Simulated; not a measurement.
`C=CCC=O` + `FBF` → `C=CCB(F)F` + `C=O`  (formal exchange of groups at a C–C bond)

Calculated with an electronic-structure code (gas phase, PBE0-D4/def2-TZVP geometries, no zero-point term in ΔE). CCSD(T)/CBS is the MP2 limit (def2-TZVPP, def2-QZVPP) plus CCSD(T) − MP2 in def2-TZVPP, frozen cores. This one scheme is used for every species. Functionals use def2-TZVPP. B3LYP here is the variant with VWN-RPA as its local correlation; programs differ in this. One conformer a species, not always the lowest.

```
             level  ΔE (kJ/mol)
              PBE0        -12.9
             B3LYP        -12.0
           r2SCANh        -13.1
       HF/def2-SVP        -12.9
     CCSD/def2-SVP        -12.8
SCS-MP2/def2-QZVPP        -11.3
      HF/CBS(def2)        -11.0
    CCSD/CBS(def2)        -14.3
```

(1) What does CCSD(T)/CBS give? (Estimate.)

(2) What do rigid-rotor, harmonic-oscillator terms from PBE0-D4/def2-TZVP frequencies (298.15 K, 1 bar) make of the CCSD(T)/CBS value? (An estimate is asked.)

Largest T1 diagnostic among the species: 0.015.

Answers

(1) The program gave: -13.5 kJ/mol. The listed levels differ from it by 0.6, 1.5, 0.4, 0.6, 0.7, 2.2, 2.5, -0.8 kJ/mol.

(2) Computed: ΔZPE = -1.3 kJ/mol, ΔH = -13.0 kJ/mol, ΔS = 5 J/(mol·K), ΔG = -14.4 kJ/mol. Modes under 50 cm⁻¹ make the entropy rough.

Leaving LDA and LC-ωPBE aside and taking each functional with its dispersion term where it has one, the values, not all of them listed here, spread over 5.8 kJ/mol, from B97M-V to BLYP-D4. LDA lies +3.4 kJ/mol from PBE without D4.

CCSD(T)/CBS has its own doubt, a few kJ/mol and more with outer-core shells, so smaller differences from it don't rank the levels.

Wall times of runs on species here (4 to 11 atoms): BLYP-D4/def2-TZVPP single point (4 runs), 0.35 to 1 s each on 2 to 4 threads; CCSD(T)/def2-SVP single point (4 runs), 0.3 to 3.1 s each on 2 to 4 threads; MP2/def2-QZVPP single point (2 runs), 11 to 12 s each on 4 threads; PBE0-D4/def2-TZVP vibrational analysis (4 runs), 4 to 80 s each on 2 to 4 threads. They ran on AMD EPYC 9R45 or Intel Xeon 6975P-C (where recorded). Some hosts were shared with other jobs. The program was a development build.
